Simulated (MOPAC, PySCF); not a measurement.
[Cd(CH3)(OCH3)], neutral singlet in the gas phase. 

Cartesian coordinates (Å):
```xyz
10

Cd    -0.0174    -0.1373     0.0072
C      1.7497    -1.1651     0.4227
H      2.6092    -0.4812     0.3565
H      1.8902    -1.9806    -0.3020
H      1.7118    -1.5927     1.4354
O     -1.6100     0.9790    -0.3459
C     -2.8486     0.5039    -0.7762
H     -2.8179    -0.0088    -1.7631
H     -3.5476     1.3562    -0.8916
H     -3.3333    -0.2017    -0.0656
```
Charge 0, multiplicity 1.

All levels are single points at this geometry (r2SCAN-D4/def2-SVP); Pople sets use spherical d functions. Orbital energies aren't observables, and empty levels follow the basis.

PM6 in MOPAC gives dipole (D) = 2.45.

**Question.** Estimate the dipole (D) from each of these levels: B3LYP-D3(BJ)/def2-TZVP in PySCF; PBE-D3(BJ)/def2-TZVP in PySCF; TPSSh-D3(BJ)/def2-TZVP in PySCF; B3LYP/6-31G* (LANL2DZ on Cd) in PySCF; HF/6-31G* (LANL2DZ on Cd) in PySCF.

**Answer.** 
```json
[
 {"level": "B3LYP-D3(BJ)/def2-TZVP in PySCF", "dipole (D)": "2.10"},
 {"level": "PBE-D3(BJ)/def2-TZVP in PySCF", "dipole (D)": "1.99"},
 {"level": "TPSSh-D3(BJ)/def2-TZVP in PySCF", "dipole (D)": "2.02"},
 {"level": "B3LYP/6-31G* (LANL2DZ on Cd) in PySCF", "dipole (D)": "2.08"},
 {"level": "HF/6-31G* (LANL2DZ on Cd) in PySCF", "dipole (D)": "2.12"}
]
```
